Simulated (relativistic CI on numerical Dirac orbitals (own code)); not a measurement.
**Np6+: 5d photoemission**

Computed with this model: Dirac-Coulomb-Breit CI, orbitals from a KLI potential per configuration, model QED, valence Slater integrals scaled by 0.7, multiplet model of photoemission in the sudden approximation; configurations [Rn] 5f → [Xe] 4f14 5d9 5f 6s2 6p6; 300 K; Lorentzian 0.56 eV and Gaussian 0.6 eV FWHM. Energies are those of the free ion, without screening or charge transfer. The energies are binding energies and can lie tens of eV above those of solids. S is read from ⟨S²⟩ = S(S + 1).

free ion: ground-state S = 0.50, centroid 190.52 eV. Peaks (eV, height): 184.6 (24), 186.0 (96), 187.1 (100), 188.9 (11), 190.9 (11), 194.9 (67), 196.8 (38), 209.3 (11).

Strongest unbroadened transitions for free ion:

```
Energy (eV)  Relative strength
     183.77                9.1
     184.56               24.3
     185.92               31.7
     186.03              100.0
     186.93               55.5
     187.14               14.0
     187.23               79.9
     188.15                2.5
     189.08                8.7
     190.88               13.4
     194.79               80.8
     195.07               23.0
     195.89               22.8
     196.48                0.5
     196.82               46.2
     197.50               17.6
     197.60                1.4
     209.34               17.2
```
